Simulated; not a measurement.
The numbers below are computed, except where a source is named.
Q: Coulomb parameter of the 4f shell of the promethium ion Pm3+ in the model configuration [Xe] 4f2.5 6s1.5, as a second difference U = [E(n + 0.5) + E(n - 0.5) - 2 E(n)] / (0.5)^2 with all orbitals relaxed. "Bare": the charge of the atom changes with n. "Screened": the 6s shell takes up the change at fixed total charge, which measures U(4f,4f) + U(6s,6s) - 2 U(4f,6s). Code: a radial shooting solver on a logarithmic mesh with Libxc functionals. Model: Dirac Kohn-Sham, PBE, spin-unpolarised, spherical densities, point nucleus; open shells are shared between the two j in proportion to 2j + 1. Estimate both.

A: U(bare) = 20.119 eV, U(screened by 6s) = 8.925 eV.

Time and hardware: 5 timed runs behind this took 0.17 to 0.18 s of wall time each (median 0.18 s), on one thread (processor not recorded).
